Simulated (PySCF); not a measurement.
Identify the compound

Molecular formula: CH₉Cl₂NSi₃. Simulated spectra:

1H NMR (400 MHz, computed): δ 5.50 (t, 1H), 4.96 (s, 6H), 4.87 (d, 2H).

13C{1H} NMR (computed): δ 75.9 (CH).

- σ from GIAO-PBE0/pcSseg-1
- geometry: GFN2-xTB
- run in PySCF
- a single conformation, in vacuum, equivalent nuclei averaged, no relativistic terms

δ = σ(ref) − σ, references computed at the same level: 1H (31.72 ppm), 13C (186.93 ppm) vs TMS.

Propose a structure and justify it.

## Answers


1. The formula gives 0 degrees of unsaturation.
2. Carbon types of the structure: 1 × CH, leaving 8 H on heteroatoms.
3. δC 75.9: sp3 CH bonded to 2 Cl and Si; 2 electronegative neighbours deshield it.
4. δH 5.50: hydrogen on an sp3 CH bonded to 2 Cl and Si; its carbon carries Cl, an electronegative neighbour.
5. δH 4.96: hydrogen on a silicon bonded to N.
6. δH 4.87: hydrogen on a silicon bonded to C, N.

These data were computed for SMILES [SiH3]N([SiH3])[SiH2]C(Cl)Cl.

The shifts were computed for this structure.

Carbons that carry Cl, above all several Cl atoms, come out too deshielded, partly because spin–orbit coupling is missing. Shifts are as computed. Against solution values, carbons near 30 ppm lie about +3 ppm off and those near 130 ppm about +5 ppm; carbons on Cl a further +6 ppm. Of 1309 compounds with measured shifts, 239 miss one by over three times the rms of a fit or turn the order of signals round; such compounds aren't used in these exercises. No couplings were computed; multiplicities are counted from neighbouring protons, with m where these are inequivalent, close in shift, in a saturated or five-membered ring or joined by F or P, and br s for small geminal =CH2 splittings.

Timing: the PBE0/pcSseg-1 NMR shielding run behind this (16 atoms in its input) took 68 s on one thread of Arm Neoverse N1, with a peak memory of 0.91 GiB. The host was shared, so the time is rough.
